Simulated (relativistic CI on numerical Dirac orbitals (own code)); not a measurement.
# One change at a time: Lr79+

Base calculation: Dirac-Coulomb-Breit CI, orbitals from a KLI potential per configuration, model QED (radiative potential, 1s self-energy scaled to tabulated hydrogen-like ionisation energies), unscaled Slater integrals.

Configurations in the expansion (outside the closed core [Ne]): 3s²3p⁶3d⁶, 3s²3p⁵3d⁷, 3s²3p⁴3d⁸, 3s3p⁶3d⁷, 3p⁶3d⁸, 3s3p⁵3d⁸, 3s²3p⁶3d⁵4s, 3s²3p⁶3d⁵4p, 3s²3p⁴3d⁷4s, 3s²3p⁶3d⁵4d, 3s²3p⁵3d⁶4s, 3s²3p⁶3d⁵4f, 3s²3p⁴3d⁷4p, 3s²3p⁴3d⁷4d, 3s²3p⁵3d⁶4p, 3s²3p⁶3d⁴4s², 3s3p⁵3d⁷4s, 3s²3p⁶3d⁴4s4p, 3s²3p⁶3d⁵5s, 3s3p⁶3d⁶4s, 3s²3p⁵3d⁵4s², 3s²3p⁶3d⁵5p, 3p⁶3d⁷4s, 3s3p⁶3d⁶4p, 3s²3p⁶3d⁵5f, 3p⁶3d⁷4p, 3s3p⁶3d⁵4s², 3p⁶3d⁷4d. Levels of other configurations are missing.

The lowest level and the first level of each name with at least 55 % of one term (blank where a level has no safe partner in the second run):

```tsv
Level	Base (eV)	Shift (eV)
3s²3p⁶3d⁶ ³F4	0.00	0.00
3s²3p⁶3d⁶ ³P0	46.68	-5.11
3s²3p⁶3d⁶ ³H6	332.97	+11.69
3s²3p⁶3d⁶ ³G5	334.34	+9.03
3s²3p⁶3d⁶ ³F3	375.37	+4.24
3s²3p⁶3d⁶ ³P1	375.82	+1.48
3s²3p⁶3d⁶ ⁵D2	655.98	+8.30
3s²3p⁶3d⁶ ⁵D0	659.83	+7.01
3s²3p⁶3d⁶ ³H5	667.78	+14.66
3s²3p⁶3d⁶ ¹I6	670.66	+17.95
3s²3p⁶3d⁶ ¹S0	770.82	+5.56
3s²3p⁵3d⁷ ³P°0	848.87	+6.24
3s²3p⁵3d⁷ ³F°4	873.53	+7.03
3s²3p⁵3d⁷ ⁵G°5	1164.30	+15.48
```

At this charge energies of transitions that change n are usually good to better than 1 %, and those within a shell (Δn = 0) to a few per cent.

**Question.** One thing was changed in a second run, which moved the levels as shown. Which?
A. Breit term removed
B. configuration mixing switched off
C. QED terms removed
D. P86 correlation estimate

**Answer.** A. Breit term removed. The Breit term mainly narrows fine-structure intervals, so removing it widens them.

LS names give the leading component of a level, which can be under half, so a name can repeat, a term be missing and a line seem to break the LS rules.

Run times: of two timed runs behind this, the shorter needed 9.2 s of wall time and the longer 11 s, on one thread (processor not recorded).
